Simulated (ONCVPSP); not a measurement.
# Logarithmic derivatives: Si (Z = 14), ONCV

```json
{"Element": "silicon", "Generator": "ONCVPSP 4.0.1", "Type": "optimised norm-conserving Vanderbilt (ONCV)", "Functional": "LDA (Perdew-Wang 92)", "Relativity": "scalar-relativistic", "Frozen core": "[Ne]", "Valence charge": "4", "Reference configuration": "3s2 3p2", "Partial waves": "3s: rc 1.35 bohr, ncon 3, nbas 6, qcut 4.3 1/bohr, local; 3p: rc 2.40 bohr, ncon 4, nbas 8, qcut 3.6 1/bohr, 2 projectors, debl 2.2 Ha; d scattering state at 0.19 Ha: rc 2.10 bohr, ncon 4, nbas 8, qcut 4.7 1/bohr, 2 projectors, debl 1.8 Ha", "Local potential": "the s channel", "Core correction": "none"}
```

The phase is arctan(r·R′/R) of the radial function R(r), unwrapped; energies in Ha, scanned from -2 to 5 Ha. A pole is an energy at which the radial function vanishes at the test radius. The pseudo phase is shifted by a multiple of π to meet the all-electron one at the reference energy, and phase errors are pseudo minus all-electron; the curves can meet again beyond the range given. Levels narrower than the energy grid can be missing from the lists of poles.

```csv
channel,radius (bohr),reference energy (Ha),"poles, all-electron","poles, pseudo",unbroken range about the reference energy with phases within 0.05 rad,phase error 1 Ha above the reference energy (rad)
s,1.37,-0.40,none,3.78,below 1.8,-0.027
p,2.44,-0.15,"0.64, 4.42","0.64, 4.30",the whole range,-0.001
d,2.13,0.19,1.54,1.54,the whole range,+0.000
```

Phases in the p channel:

```
E (Ha)  all-electron  pseudo
 -1.98         1.278   1.278
 -1.62         1.225   1.225
 -1.26         1.136   1.135
 -0.90         0.946   0.945
 -0.54         0.359   0.358
 -0.18        -0.864  -0.864
  0.18        -1.349  -1.349
  0.54        -1.534  -1.534
  0.90        -1.653  -1.654
  1.26        -1.779  -1.780
  1.62        -2.000  -2.001
  1.98        -2.743  -2.743
  2.34        -4.028  -4.029
  2.70        -4.397  -4.399
  3.06        -4.530  -4.534
  3.42        -4.602  -4.607
  3.78        -4.650  -4.656
  4.14        -4.687  -4.696
  4.50        -4.719  -4.733
  4.86        -4.751  -4.773
```

Run time: the ONCVPSP run behind this took 2.8 s of wall time on one thread (processor not recorded).
